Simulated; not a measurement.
`[CH3][Ge]([CH3])([CH3])[C]#N` + NH₃ → `N#CN` + `[CH3][GeH]([CH3])[CH3]`  (substitution at a C–Ge bond)

Calculated with an electronic-structure code (gas phase, PBE0-D4/def2-TZVP geometries, no zero-point term in ΔE). CCSD(T)/CBS adds triple-zeta CCSD(T) − MP2 to the extrapolated MP2 energy (def2 sets, frozen cores). This one scheme is used for every species. Functionals use def2-TZVPP. B3LYP here is the variant with VWN-RPA as its local correlation; programs differ in this. For Ge outer-core shells are correlated without core-valence functions, which leaves a few kJ/mol of doubt a bond. Scalar relativity is left out up to krypton. One conformer a species, not always the lowest.

| level | ΔE (kJ/mol) |
| --- | --- |
| PBE-D4 | 70.4 |
| r2SCAN-D4 | 76.9 |
| B3LYP-D4 | 79.1 |
| r2SCANh | 76.1 |
| BHLYP | 78.4 |
| CAM-B3LYP | 75.6 |
| HF/def2-TZVPP | 84.7 |
| MP2/def2-QZVPP | 101.1 |

**Question.** What does CCSD(T)/CBS give? (Best estimate.)

**Answer.** The program gave: +97.0 kJ/mol. The listed levels differ from it by -26.6, -20.1, -17.9, -20.9, -18.6, -21.4, -12.3, 4.1 kJ/mol.

Largest T1 diagnostic among the species: 0.014.

At CCSD(T), def2-SVP lies −24.9 kJ/mol from the extrapolated value and def2-TZVPP −0.0 kJ/mol. In def2-TZVPP, CCSD(T) changes the Hartree–Fock value by +12.2 kJ/mol (the triples alone add +1.5 kJ/mol) and MP2 changes it by +16.3 kJ/mol. From BLYP to BHLYP (50 % exact exchange), in def2-TZVPP and without D4, ΔE moves by +5.8 kJ/mol.

CCSD(T)/CBS has its own doubt, a few kJ/mol and more with outer-core shells, so smaller differences from it don't rank the levels.

Wall-clock times of runs on species here (4 to 15 atoms): PBE-D4/def2-TZVPP single point (4 runs), 0.85 to 8.6 s each on 2 to 4 threads; PBE0-D4/def2-TZVP vibrational analysis (4 runs), 7.5 s to 6 min each on 2 to 4 threads, plus one NVIDIA H100 GPU for one of the runs. They ran on various AMD EPYC, Arm Neoverse and Intel Xeon processors (where recorded). Some hosts and some GPUs were shared, and the program was a development build.
